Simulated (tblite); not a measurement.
Species: ethylene oxalate, C₄H₄O₄.
Geometry (GFN2-xTB, Å), atoms numbered from 1 in this order:
```
atom  x, y, z in Å
O1     2.1325   -1.5676    0.5556
C2     1.2260   -0.8952    0.1650
O3     0.0140   -1.4238   -0.0743
C4    -1.0266   -0.5309   -0.4461
C5    -0.9167    0.7351    0.3877
O6     0.3053    1.3905    0.0787
C7     1.3925    0.6203   -0.0965
O8     2.4387    1.0873   -0.4337
H9    -0.9481   -0.2903   -1.5138
H10   -1.9603   -1.0628   -0.2583
H11   -1.7081    1.4485    0.1531
H12   -0.9478    0.4882    1.4565
```

All values are computed: GFN2-xTB (tblite) harmonic vibrations without scaling, gas phase. Errors from tens to a few hundred cm⁻¹ against measured bands are possible. One conformer, not necessarily the lowest.

Harmonic wavenumbers (cm⁻¹): 92.9, 154.8, 303.1, 319.1, 342.7, 474.7, 477.5, 583.0, 665.8, 723.8, 760.1, 938.6, 951.3, 1006.3, 1078.7, 1102.9, 1110.9, 1170.4, 1186.8, 1245.1, 1290.5, 1322.3, 1446.1, 1449.4, 1767.8, 1811.5, 2919.8, 2934.1, 3002.4, 3006.1.

A = 3055, B = 2497, C = 1505 MHz; mass 116.011 u (most abundant isotopes); point group C2, symmetry number 2.

Question: Zero-point energy?

Answer: Half the sum of the wavenumbers: 17819 cm⁻¹ = 213.16 kJ/mol.

Question: Give the ideal-gas entropy at 200 K and 1 bar in the rigid-rotor, harmonic-oscillator model (classical rotation).

Answer: Translation 159.84, rotation 105.27, vibration 33.01: S = 298.1 J/(mol K).

Question: And Cp and H(200 K) − H(0)?

Answer: Cp = 80.29 J/(mol K), of which vibrations give 47.03 (their classical limit is 30 R = 249.4); H(200 K) − H(0) = 10.70 kJ/mol without the zero-point energy, 4.05 from vibrations.

Question: How do the functions run with temperature in this model?

Answer: 
| T (K) | S (J/(mol K)) | Cp (J/(mol K)) | H − H(0) (kJ/mol) | G − H(0) (kJ/mol) | ln q(vib) |
| --- | --- | --- | --- | --- | --- |
| 50 | 221.8 | 40.2 | 1.77 | -9.32 | 0.08 |
| 100 | 253.3 | 52.5 | 4.08 | -21.26 | 0.45 |
| 298.15 | 335.5 | 108.8 | 19.98 | -80.05 | 2.81 |
| 373.15 | 362.2 | 129.8 | 28.94 | -106.22 | 3.86 |
| 500 | 404.6 | 160.1 | 47.40 | -154.89 | 5.71 |
| 750 | 477.9 | 200.6 | 92.94 | -265.47 | 9.40 |
| 1000 | 539.2 | 225.0 | 146.39 | -392.83 | 12.92 |

q(vib) and H(0) count from the zero-point level.

Question: What must be added to the electronic energy to get the Gibbs energy at 200 K and 1 bar?

Answer: ZPE + [H(200 K) − H(0)] − T·S = 213.16 + 10.70 − 59.62 = 164.24 kJ/mol.

Question: Blend soft modes into free rotors: weight 1/[1 + (100 cm⁻¹/ν̃)⁴] for the oscillator and the rest for a rotor with moment μB/(μ + B), μ = h/(8π²ν), B = 10⁻⁴⁴ kg m². What vibrational entropy results?

Answer: 32.48 J/(mol K) in place of 33.01, which changes −T·S at 200 K by +0.11 kJ/mol.

Hindered rotation and anharmonicity are outside this model. Other conformers, if any are populated, would add a mixing term that is left out. The structure is chiral; the term R ln 2 for an equal mix with its mirror image is left out.

The run took 0.26 s of wall time on an Arm Neoverse V1 with one thread, on a shared host. This covers the Hessian and the dipole derivatives.
